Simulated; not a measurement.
Reactions of `CC(=O)[O][GeH3]`.

Calculated with an electronic-structure code (gas phase, PBE0-D4/def2-TZVP geometries, no zero-point term in ΔE). CCSD(T)/CBS is the MP2 limit (def2-TZVPP, def2-QZVPP) plus CCSD(T) − MP2 in def2-TZVPP, frozen cores. This one scheme is used for every species, atoms too. Open shells (•) are unrestricted, without spin–orbit coupling. Spin–orbit coupling would lower the free atoms: a little for C, O; clearly for Ge. For Ge, Li outer-core shells are correlated without core-valence functions, so the limit isn't a true one: a few kJ/mol of doubt a bond, and 10 to 20 or more in all where bonds break to atoms. Scalar relativity is left out up to krypton. Each species was taken in one conformer, which may not be the lowest.

Order these by ΔE at CCSD(T)/CBS, lowest first. (Estimate.)
A. `CC(=O)[O][GeH3]` → `C[C@@H]1[O][Ge@@H]1[OH]`
B. `CC(=O)[O][GeH3]` + `FB[SiH2]S` → `S[SiH2][GeH3]` + `CC(=O)OBF`
C. `CC(=O)[O][GeH3]` + `OBF` → `CC(=O)OBF` + `[OH][GeH3]`
D. `CC(=O)[O][GeH3]` + H₂ → `O=C[O][GeH3]` + CH₄
E. `CC(=O)[O][GeH3]` → 2 C• + Ge• + 6 H• + 2 O•
F. `CC(=O)[O][GeH3]` + `[Li][SH]` → `[Li][S]C` + `O=C[O][GeH3]`
G. `CC(=O)[O][GeH3]` → `C[O][Ge][O]C`
H. `CC(=O)[O][GeH3]` + `[NH2][GeH3]` → `[GeH3][NH][GeH3]` + acetic acid

B (-30.8 kcal/mol), D (-9.1 kcal/mol), G (+2.9 kcal/mol), H (+5.9 kcal/mol), C (+12.4 kcal/mol), F (+16.6 kcal/mol), A (+23.9 kcal/mol), E (+994.7 kcal/mol).

Largest T1 diagnostic: 0.015, for `O=C[O][GeH3]`.

Wall-clock times of runs on species here (2 to 11 atoms): PBE0-D4/def2-TZVPP single point (16 runs), 0.05 to 8.5 s each; CCSD(T)/def2-QZVPP single point (6 runs), 0.15 s to 5.2 min each; MP2/def2-QZVPP single point (10 runs), 8.5 to 52 s each; PBE0-D4/def2-TZVP vibrational analysis (15 runs), 0.15 s to 4.4 min each. They ran on 2 to 4 threads of various AMD EPYC, Arm Neoverse and Intel Xeon processors (where recorded). Some hosts were shared, and the program was a development build.
